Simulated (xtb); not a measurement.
xtb input (GFN1-xTB):

```bash
xtb mol.xyz --gfn 1 --sp --chrg 0 --uhf 1
```
mol.xyz:
```
9

C      1.78070953    -0.13904201    -0.61349111
C      0.63384092    -0.24867719     0.14438240
C     -0.59900374     0.26726606    -0.19519224
O     -1.72235172     0.15276462     0.56009558
H      1.78025749     0.38187422    -1.56195641
H      2.71221024    -0.57088092    -0.28041505
H      0.69737246    -0.78509149     1.09037033
H     -0.77893415     0.81684205    -1.10849604
H     -1.52537259    -0.34214197     1.36553823
```

Output:

```
           -------------------------------------------------
          |                Calculation Setup                |
           -------------------------------------------------

           -------------------------------------------------
          |                 G F N 1 - x T B                 |
           -------------------------------------------------

        Reference                      10.1021/acs.jctc.7b00118
      * Hamiltonian:
        H0-scaling (s, p, d)           1.850000    2.250000    2.000000
        zeta-weighting                 0.000000
      * Dispersion:
        s8                             2.400000
        a1                             0.630000
        a2                             5.000000
        s9                             0.000000
      * Repulsion:
        kExp                           1.500000
        rExp                           1.000000
      * Coulomb:
        alpha                          2.000000
        third order                    atomic
        anisotropic                    false
      * Halogen bond correction:
        rad-scale                      1.300000
        damping                        0.440000

          ...................................................
          :                      SETUP                      :
          :.................................................:
          :  # basis functions                  26          :
          :  # atomic orbitals                  26          :
          :  # shells                           18          :
          :  # electrons                        23          :
          :  # halogen bonds                     0          :
          :  max. iterations                   250          :
          :  Hamiltonian                  GFN1-xTB          :
          :  restarted?                      false          :
          :  GBSA solvation                  false          :
          :  PC potential                    false          :
          :  electronic temp.          300.0000000     K    :
          :  accuracy                    1.0000000          :
          :  -> integral cutoff          0.2500000E+02      :
          :  -> integral neglect         0.1000000E-07      :
          :  -> SCF convergence          0.1000000E-05 Eh   :
          :  -> wf. convergence          0.2000000E-04 e    :
          :  Broyden damping             0.4000000          :
          :  net charge                          0          :
          :  unpaired electrons                  1          :
          ...................................................

 iter      E             dE          RMSdq      gap      omega  full diag
   1    -13.7840025 -0.137840E+02  0.837E+00    3.92       0.0  T
   2    -13.8135740 -0.295716E-01  0.498E+00    3.79       1.0  T
   3    -13.8039154  0.965866E-02  0.165E+00    3.84       1.0  T
   4    -13.8183718 -0.144564E-01  0.167E-01    3.80       1.0  T
   5    -13.8184942 -0.122427E-03  0.504E-02    3.80       1.0  T
   6    -13.8185078 -0.135682E-04  0.594E-03    3.80       5.6  T
   7    -13.8185078 -0.553426E-07  0.202E-03    3.80      16.5  T
   8    -13.8185078 -0.180768E-07  0.266E-04    3.80     125.4  T
   9    -13.8185078 -0.372623E-09  0.475E-05    3.80     702.0  T
  10    -13.8185078 -0.252669E-10  0.170E-05    3.80    1962.3  T

   *** convergence criteria satisfied after 10 iterations ***

         #    Occupation            Energy/Eh            Energy/eV
      -------------------------------------------------------------
         1        2.0000           -0.8050089             -21.9054
       ...           ...                  ...                  ...
         6        2.0000           -0.5770468             -15.7022
         7        2.0000           -0.5750398             -15.6476
         8        2.0000           -0.5241921             -14.2640
         9        2.0000           -0.5099779             -13.8772
        10        2.0000           -0.4819818             -13.1154
        11        2.0000           -0.4575436             -12.4504
        12        1.0000           -0.3381123              -9.2005 (HOMO)
        13                         -0.1985296              -5.4023 (LUMO)
        14                         -0.1402381              -3.8161
        15                         -0.1041098              -2.8330
        16                         -0.0979204              -2.6646
        17                         -0.0752614              -2.0480
       ...                                ...                  ...
        26                          0.5520645              15.0224
      -------------------------------------------------------------
                  HL-Gap            0.1395827 Eh            3.7982 eV
             Fermi-level           -0.3330744 Eh           -9.0634 eV

 SCC (total)                   0 d,  0 h,  0 min,  0.008 sec
 SCC setup                      ...        0 min,  0.000 sec (  1.753%)
 Dispersion                     ...        0 min,  0.000 sec (  1.503%)
 classical contributions        ...        0 min,  0.000 sec (  0.626%)
 integral evaluation            ...        0 min,  0.002 sec ( 22.052%)
 iterations                     ...        0 min,  0.002 sec ( 30.757%)
 molecular gradient             ...        0 min,  0.003 sec ( 39.818%)
 printout                       ...        0 min,  0.000 sec (  3.276%)

         :::::::::::::::::::::::::::::::::::::::::::::::::::::
         ::                     SUMMARY                     ::
         :::::::::::::::::::::::::::::::::::::::::::::::::::::
         :: total energy             -13.652251494356 Eh    ::
         :: gradient norm              0.010742920293 Eh/a0 ::
         :: HOMO-LUMO gap              3.798239353899 eV    ::
         ::.................................................::
         :: SCC energy               -13.818507847761 Eh    ::
         :: -> electrostatic           0.034787090162 Eh    ::
         :: repulsion energy           0.168451763931 Eh    ::
         :: dispersion energy         -0.002195410526 Eh    ::
         :: halogen bond corr.         0.000000000000 Eh    ::
         :: add. restraining           0.000000000000 Eh    ::
         :: total charge              -0.000000000000 e     ::
         :::::::::::::::::::::::::::::::::::::::::::::::::::::

           -------------------------------------------------
          |                Property Printout                |
           -------------------------------------------------

    * Orbital Energies and Occupations

         #    Occupation            Energy/Eh            Energy/eV
      -------------------------------------------------------------
         1        2.0000           -0.8050089             -21.9054
         2        2.0000           -0.6765193             -18.4090
         3        2.0000           -0.6540370             -17.7973
         4        2.0000           -0.6211883             -16.9034
         5        2.0000           -0.5870411             -15.9742
         6        2.0000           -0.5770468             -15.7022
         7        2.0000           -0.5750398             -15.6476
         8        2.0000           -0.5241921             -14.2640
         9        2.0000           -0.5099779             -13.8772
        10        2.0000           -0.4819818             -13.1154
        11        2.0000           -0.4575436             -12.4504
        12        1.0000           -0.3381123              -9.2005 (HOMO)
        13                         -0.1985296              -5.4023 (LUMO)
        14                         -0.1402381              -3.8161
        15                         -0.1041098              -2.8330
        16                         -0.0979204              -2.6646
Note: The following floating-point exceptions are signalling: IEEE_DENORMAL
normal termination of xtb
        17                         -0.0752614              -2.0480
        18                         -0.0486673              -1.3243
        19                          0.1329807               3.6186
        20                          0.2429494               6.6110
        21                          0.2737050               7.4479
        22                          0.3125971               8.5062
        23                          0.3351212               9.1191
       ...                                ...                  ...
        26                          0.5520645              15.0224
      -------------------------------------------------------------
                  HL-Gap            0.1395827 Eh            3.7982 eV
             Fermi-level           -0.3330744 Eh           -9.0634 eV

  Mulliken/CM5 charges         n(s)   n(p)   n(d)
     1C    -0.10570 -0.20792   1.042  3.064  0.000
     2C    -0.07492 -0.13278   1.052  3.023  0.000
     3C     0.20297  0.16840   1.007  2.790  0.000
     4O    -0.49686 -0.70336   1.693  4.804  0.000
     5H     0.02715  0.08020   0.973  0.000  0.000
     6H     0.03201  0.08474   0.968  0.000  0.000
     7H     0.02405  0.08206   0.976  0.000  0.000
     8H     0.03709  0.10188   0.963  0.000  0.000
     9H     0.35421  0.52678   0.646  0.000  0.000

Wiberg/Mayer (AO) data.
largest (>0.10) Wiberg bond orders for each atom

 ---------------------------------------------------------------------------
     #   Z sym  total        # sym  WBO       # sym  WBO       # sym  WBO
 ---------------------------------------------------------------------------
     1   6 C    3.765 --     2 C    1.530     6 H    0.985     5 H    0.984
                             3 C    0.206
     2   6 C    3.991 --     1 C    1.530     3 C    1.434     7 H    0.967
     3   6 C    3.725 --     2 C    1.434     4 O    1.104     8 H    0.971
                             1 C    0.206
     4   8 O    2.089 --     3 C    1.104     9 H    0.865
     5   1 H    1.002 --     1 C    0.984
     6   1 H    1.006 --     1 C    0.985
     7   1 H    1.001 --     2 C    0.967
     8   1 H    1.006 --     3 C    0.971
     9   1 H    0.887 --     4 O    0.865
 ---------------------------------------------------------------------------

Topologies differ in total number of bonds
Writing topology from bond orders to xtbtopo.mol

 dipole moment from electron density (au)
     X       Y       Z
   0.2204  -0.3411   0.5139  total (Debye):    1.665

           -------------------------------------------------
          | TOTAL ENERGY              -13.652251494356 Eh   |
          | GRADIENT NORM               0.010742920293 Eh/α |
          | HOMO-LUMO GAP               3.798239353899 eV   |
           -------------------------------------------------

------------------------------------------------------------------------
------------------------------------------------------------------------
 total:
 SCF:
```
